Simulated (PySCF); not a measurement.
Isomers of C3H9Cl3Si2, one GFN2-xTB conformer each. Single-point energies are computed at PBE0/pcSseg-1 (PySCF, gas phase, no added dispersion term), electronic only.

| SMILES | GFN2-xTB relative energy (kJ/mol) |
| --- | --- |
| C[Si](C)(C)[Si](Cl)(Cl)Cl | 14.1 |
| C[Si](C)(Cl)[Si](C)(Cl)Cl | 0.0 |

Conformers: `[CH3:1][Si:2]([CH3:3])([Cl:4])[Si:5]([CH3:6])([Cl:7])[Cl:8]` with C1–Si2–Si5–C6 91°.

Problem. What does PBE0/pcSseg-1 give for the same structures?

Solution. 
```json
{"SMILES": "C[Si](C)(Cl)[Si](C)(Cl)Cl", "PBE0/pcSseg-1 E (Eh)": "-2078.58845", "PBE0/pcSseg-1 (kJ/mol)": "0.0", "GFN2-xTB (kJ/mol)": "0.0", "point group": "C1"}
{"SMILES": "C[Si](C)(C)[Si](Cl)(Cl)Cl", "PBE0/pcSseg-1 E (Eh)": "-2078.58490", "PBE0/pcSseg-1 (kJ/mol)": "9.3", "GFN2-xTB (kJ/mol)": "14.1", "point group": "C3v"}
```

Both levels put the same isomer lowest. Neighbours about 10 kJ/mol apart or less (C[Si](C)(Cl)[Si](C)(Cl)Cl and C[Si](C)(C)[Si](Cl)(Cl)Cl) can change places with a better method, another conformer or zero-point energy.

Problem. Which frontier levels, dipoles and rotational constants go with these structures?

Solution. 
```tsv
SMILES	HOMO (eV, PBE0/pcSseg-1)	LUMO (eV)	dipole (D)	A, B, C (MHz)
C[Si](C)(Cl)[Si](C)(Cl)Cl	-7.97	-0.55	1.40	1040, 581.7, 533.9
C[Si](C)(C)[Si](Cl)(Cl)Cl	-8.25	-0.30	3.34	943.9, 610.6, 610.5
```

Problem. As an exercise, what shares would exp(−E/RT) give at 2000 K from these electronic energies alone (no entropy, no degeneracies)?

Solution. RT = 16.629 kJ/mol: C[Si](C)(Cl)[Si](C)(Cl)Cl 63.6 %, C[Si](C)(C)[Si](Cl)(Cl)Cl 36.4 %.

Cost: of two timed runs behind this (PBE0/pcSseg-1 NMR shielding; inputs of 17 atoms), the shorter took 32 s of wall time and the longer 43 s, on one thread (processor not recorded).
